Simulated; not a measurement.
Trial structure: Hf(OH)4 (intended: bonds 4 Hf–O, 4 H–O), all coordinates scaled by 1.25.

```xyz
9

Hf     0.0394    -0.2671    -0.0441
O      1.9318    -0.5485    -1.3859
H      2.6850     0.3917    -1.4150
O      0.5534     0.0152     2.2165
H      0.4359     1.1719     2.5365
O     -0.7715     1.8064    -0.7591
H     -1.3510     1.7306    -1.8170
O     -1.6376    -1.8908    -0.1959
H     -1.8855    -2.4094     0.8640
```
Charge 0, spin multiplicity 3.

Question: Describe the outcome of relaxing it with PBE0/def2-TZVP with def2 ECPs, unrestricted.

Answer: After 26 energy evaluations the energy has fallen by 7.71 eV and the stretched bonds have contracted, leaving four OH groups on Hf. Against the start: Newly counted as bonds: O2–H3 (1.21 → 0.97 Å), O4–H5 (1.21 → 0.95 Å), O6–H7 (1.21 → 0.97 Å), O8–H9 (1.21 → 0.95 Å). The end point (C2): minimum.

Final geometry:
```xyz
9

Hf    -0.1129    -0.1611     0.3021
O      1.4654     0.3277    -1.0700
H      1.7826     1.2400    -1.1049
O      0.7513     0.0883     2.0037
H      1.0035     0.3370     2.8860
O     -0.5273     1.0157    -1.4460
H     -0.5090     0.5834    -2.3103
O     -1.6293    -1.3453     0.3504
H     -2.2246    -2.0857     0.3890
```

Another start of this set ends 0.064 eV lower at this level (same bonds; that end against this one: sorted bond angles differing by up to 10°; H–O–Hf–O torsions 16/70/136° against 67/71/145°; C2). At the end point <S²> = 2.01. Spin–orbit coupling is left out, which matters for heavy atoms. The multiplicity was held at 3, so this is a minimum of an excited state: Hf(OH)4 is a d⁰ Hf(IV) compound with a closed-shell singlet ground state, which was not computed here. Bonds are judged by distance (1.2 times the sum of covalent radii, 1.32 for bridging hydrogen, 1.5 where pieces are held stiffly; atoms across a flat four-ring of two O, N, S or halogen bridges, and doubly bridged s-block atoms, are not joined).
